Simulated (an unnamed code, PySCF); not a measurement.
Species: C2H5BBr, charge 0, multiplicity 2. It need not be the lowest isomer of its formula. 
Coordinates optimised at B3LYP-D3(BJ)/def2-TZVP (unnamed code):
SMILES: [CH2]B(C)Br
```xyz
9

B      0.0633    -0.7932     0.5585
C      1.4310    -1.4243     0.7478
C     -1.2706    -1.3075     1.1830
Br    -0.0089     0.7992    -0.5721
H      2.3339    -1.0347     0.2928
H      1.5711    -2.3110     1.3587
H     -1.1342    -2.1915     1.8086
H     -1.9942    -1.5505     0.3986
H     -1.7429    -0.5269     1.7872
```
Charge 0, spin multiplicity 2.

Dipole moments at this geometry, in debye (magnitudes).

```json
[
 {"level": "BLYP/def2-TZVPD", "program": "PySCF", "dipole (D)": "1.72"},
 {"level": "r2SCAN/def2-TZVPD", "program": "unnamed code", "dipole (D)": "1.92"},
 {"level": "B3LYP/def2-TZVPD", "program": "unnamed code", "dipole (D)": "1.92"},
 {"level": "BHLYP/def2-TZVPD", "program": "unnamed code", "dipole (D)": "2.11"},
 {"level": "r2SCAN0/def2-TZVPD", "program": "unnamed code", "dipole (D)": "2.05"},
 {"level": "M06-2X/def2-TZVPD", "program": "PySCF", "dipole (D)": "2.13"},
 {"level": "HSE06/def2-TZVPD", "program": "unnamed code", "dipole (D)": "?"},
 {"level": "CAM-B3LYP/def2-TZVPD", "program": "unnamed code", "dipole (D)": "2.04"},
 {"level": "wB97M-V/def2-TZVPD", "program": "unnamed code", "dipole (D)": "2.06"},
 {"level": "CCSD(T)/aug-cc-pVDZ", "program": "unnamed code", "dipole (D)": "?"}
]
```

Q: Fill in the missing entries.

A: 
- HSE06/def2-TZVPD, dipole (D): 1.97
- CCSD(T)/aug-cc-pVDZ, dipole (D): 1.92
